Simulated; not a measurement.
Reactions of CH6FNSi2, SMILES `FC1([SiH3])N[SiH2]1`.

Isolated molecules relaxed with PBE0-D4/def2-TZVP; ΔE leaves out vibrations. CBS: MP2 limit from def2 TZ/QZ plus the TZ coupled-cluster correction, frozen cores. This one scheme is used for every species, atoms too. DFT in def2-TZVPP. B3LYP here is the variant with VWN-RPA as its local correlation; programs differ in this. No spin–orbit coupling; open shells (•) take unrestricted orbitals. Spin–orbit coupling would lower the free atoms: a little for C, F, Si. Elements past krypton have def2 core potentials. Bonds to Sn are less sure, by a few kJ/mol each and by 10 to 20 or more in all where they break to atoms, as the def2 sets lack core-valence functions. One conformer a species, not always the lowest.

```json
{"reaction": "`FC1([SiH3])N[SiH2]1` + `[OH][Sn][F]` → `[F][Sn][O][SiH3]` + `FC1N[SiH2]1`", "CCSD/CBS(def2) (kcal/mol)": "-29.7", "B3LYP-D4 (kcal/mol)": "-28.6", "PBE0-D4 (kcal/mol)": "-26.6", "HF/CBS(def2) (kcal/mol)": "-36.5"}
{"reaction": "`FC1([SiH3])N[SiH2]1` + `CB(C)O` → `CB(C)O[SiH3]` + `FC1N[SiH2]1`", "CCSD/CBS(def2) (kcal/mol)": "-22.3", "B3LYP-D4 (kcal/mol)": "-21.3", "PBE0-D4 (kcal/mol)": "-19.3", "HF/CBS(def2) (kcal/mol)": "-28.2"}
{"reaction": "`FC1([SiH3])N[SiH2]1` → `CN1[SiH2][SiH]1F`", "CCSD/CBS(def2) (kcal/mol)": "-70.9", "B3LYP-D4 (kcal/mol)": "-67.9", "PBE0-D4 (kcal/mol)": "-68.1", "HF/CBS(def2) (kcal/mol)": "-72.2"}
{"reaction": "`FC1([SiH3])N[SiH2]1` + H₂ → `FC1N[SiH2]1` + SiH₄", "CCSD/CBS(def2) (kcal/mol)": "-8.1", "B3LYP-D4 (kcal/mol)": "-6.8", "PBE0-D4 (kcal/mol)": "-7.1", "HF/CBS(def2) (kcal/mol)": "-14.8"}
{"reaction": "`FC1([SiH3])N[SiH2]1` → C• + F• + 6 H• + N• + 2 Si•", "CCSD/CBS(def2) (kcal/mol)": "849.7", "B3LYP-D4 (kcal/mol)": "865.2", "PBE0-D4 (kcal/mol)": "861.8", "HF/CBS(def2) (kcal/mol)": "601.8"}
{"reaction": "`FC1([SiH3])N[SiH2]1` + H₂ → `[SiH3]C1N[SiH2]1` + H–F", "CCSD/CBS(def2) (kcal/mol)": "-26.1", "B3LYP-D4 (kcal/mol)": "-20.6", "PBE0-D4 (kcal/mol)": "-22.8", "HF/CBS(def2) (kcal/mol)": "-25.3"}
{"reaction": "`FC1([SiH3])N[SiH2]1` + `B[SiH](O)[SiH3]` → `B[SiH]([SiH3])O[SiH3]` + `FC1N[SiH2]1`", "CCSD/CBS(def2) (kcal/mol)": "-27.9", "B3LYP-D4 (kcal/mol)": "-27.1", "PBE0-D4 (kcal/mol)": "-24.9", "HF/CBS(def2) (kcal/mol)": "-34.2"}
{"reaction": "`FC1([SiH3])N[SiH2]1` + `O[Si]F` → `F[Si]O[SiH3]` + `FC1N[SiH2]1`", "CCSD/CBS(def2) (kcal/mol)": "-26.2", "B3LYP-D4 (kcal/mol)": "-25.3", "PBE0-D4 (kcal/mol)": "-23.2", "HF/CBS(def2) (kcal/mol)": "-32.9"}
{"reaction": "`FC1([SiH3])N[SiH2]1` + `OCS` → `[SiH3]OCS` + `FC1N[SiH2]1`", "CCSD/CBS(def2) (kcal/mol)": "-23.5", "B3LYP-D4 (kcal/mol)": "-23.1", "PBE0-D4 (kcal/mol)": "-21.1", "HF/CBS(def2) (kcal/mol)": "-28.9"}
{"reaction": "`FC1([SiH3])N[SiH2]1` + H₂O → `OC1(F)N[SiH2]1` + SiH₄", "CCSD/CBS(def2) (kcal/mol)": "9.5", "B3LYP-D4 (kcal/mol)": "7.8", "PBE0-D4 (kcal/mol)": "7.7", "HF/CBS(def2) (kcal/mol)": "3.3"}
```

(1) Give the CCSD(T)/CBS values in the same order. (An estimate is asked.)

Largest T1 diagnostic: 0.018, for `[OH][Sn][F]`.

## Answers

(1) The calculation gave: -28.5, -21.2, -70.1, -6.5, 864.2, -25.4, -26.7, -25.0, -22.6, 9.9 kcal/mol.

Wall times of runs on species here (2 to 14 atoms): PBE0-D4/def2-TZVPP single point (19 runs), 0.05 to 6.5 s each on 2 to 4 threads; B3LYP-D4/def2-TZVPP single point (19 runs), 0.1 to 15 s each on 2 to 4 threads; PBE0-D4/def2-TZVP relaxation (19 runs), 0.15 s to 5 min each on 2 to 4 threads; CCSD(T)/def2-TZVPP single point (19 runs), 0.1 s to 11 min each on 2 to 4 threads, plus one NVIDIA H100 GPU for one of the runs; PBE0-D4/def2-TZVP vibrational analysis (16 runs), 0.15 s to 5.7 min each on 2 to 4 threads. They ran on various AMD EPYC, Arm Neoverse and Intel Xeon processors (where recorded). Some hosts and some GPUs were shared with other jobs. The program was a development build.
